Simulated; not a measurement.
Reaction (silylene formation by 1,1-elimination): `CCO[SiH2]C` → `CCO` + `C[SiH]`

Program: an electronic-structure code. Geometries: PBE0-D4/def2-TZVP. ΔE: electronic, gas phase. CCSD(T)/CBS adds triple-zeta CCSD(T) − MP2 to the extrapolated MP2 energy (def2 sets, frozen cores). This one scheme is used for every species. One conformer a species, not always the lowest.

```tsv
species	CCSD(T)/CBS(def2) energy (Eh)
`CCO[SiH2]C`	-484.47586
`CCO`	-154.88256
`C[SiH]`	-329.46712
```

Q: Work out ΔE.

A: ΔE = (-154.88256) + (-329.46712) − (-484.47586) = 0.12618 Eh = +331.3 kJ/mol.

Largest T1 diagnostic among the species: 0.012.

From PBE to PBE0 (25 % exact exchange), in def2-TZVPP and without D4, ΔE moves by +14.5 kJ/mol. At CCSD(T), def2-SVP lies −20.3 kJ/mol from the extrapolated value and def2-TZVPP −5.4 kJ/mol. Leaving LDA and LC-ωPBE aside and taking each functional with its dispersion term where it has one, the values, not all of them listed here, spread over 37.1 kJ/mol, from BLYP-D4 to r2SCAN0-D4. LDA lies +35.8 kJ/mol from PBE without D4.

Wall-clock times of runs on species here (6 to 15 atoms): BLYP-D4/def2-TZVPP single point (3 runs), 1 to 2.2 s each; PBE0-D4/def2-TZVP vibrational analysis (3 runs), 24 s to 3.4 min each. They ran on 2 to 4 threads of AMD EPYC 7B13 (where recorded). Some hosts were shared with other jobs. The program was a development build.
